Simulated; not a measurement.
Results of a calculation; reference values are marked as such.
Task: Code: a radial shooting solver on a logarithmic mesh with Libxc functionals. Model: scalar-relativistic Kohn-Sham, LB94 model potential, spin-unpolarised, spherical densities, finite nucleus; Fermi nuclear charge, rms radius of each element as measured or else 0.836 A^(1/3) + 0.57 fm. Response by self-consistent Sternheimer equations with the Hartree and adiabatic LDA kernel, the relativistic mass of each level held fixed and spin-orbit coupling left out. For heavy and open-shell atoms this level of theory can miss by tens of per cent. Rank Pm2+, Xe+, Rb, Sg3+, Ru+, Np, S2+ (NIST ground configurations) by static dipole polarisability, largest first.

Result: Rb 154.8, Np 108.8, Xe+ 17.68, Ru+ 13.95, Pm2+ 10.23, Sg3+ 9.537, S2+ 7.239 bohr^3.

Run times: 7 timed runs behind this took 0.53 to 6.7 s of wall time each (median 1.4 s), on one thread (processor not recorded).
